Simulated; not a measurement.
Reactions of C$_{3}$H$_{7}$NOSi, SMILES `C=CN([SiH3])C=O`.

Program: an electronic-structure code. Geometries: PBE0-D4/def2-TZVP. ΔE: electronic, gas phase. CCSD(T)/CBS adds triple-zeta CCSD(T) − MP2 to the extrapolated MP2 energy (def2 sets, frozen cores). This one scheme is used for every species. Each species was taken in one conformer, which may not be the lowest.

(1) Order these by ΔE at CCSD(T)/CBS, lowest first. (An estimate is asked.)
A. `C=CN([SiH3])C=O` + `C#CO` → `C#COC=C` + `O=CN[SiH3]`
B. `C=CN([SiH3])C=O` + `C=C(N)S` → `C=CNC(=C)S` + `O=CN[SiH3]`
C. `C=CN([SiH3])C=O` + `C#CO` → `C#COC=O` + `C=CN[SiH3]`
D. `C=CN([SiH3])C=O` + `C=O` → `O=CC=O` + `C=CN[SiH3]`

Largest T1 diagnostic: 0.016, for `C#COC=O`.

Results:

(1) B (-1.7 kcal/mol), A (+3.3 kcal/mol), C (+7.6 kcal/mol), D (+11.0 kcal/mol).

Wall times of runs on species here: PBE0-D4/def2-TZVP vibrational analysis (7 runs), 4 s to 2.3 min each. They ran on 2 to 4 threads of various AMD EPYC, Arm Neoverse and Intel Xeon processors (where recorded), plus one NVIDIA H100 GPU for one of the runs. Some shared hosts and GPUs; development build.
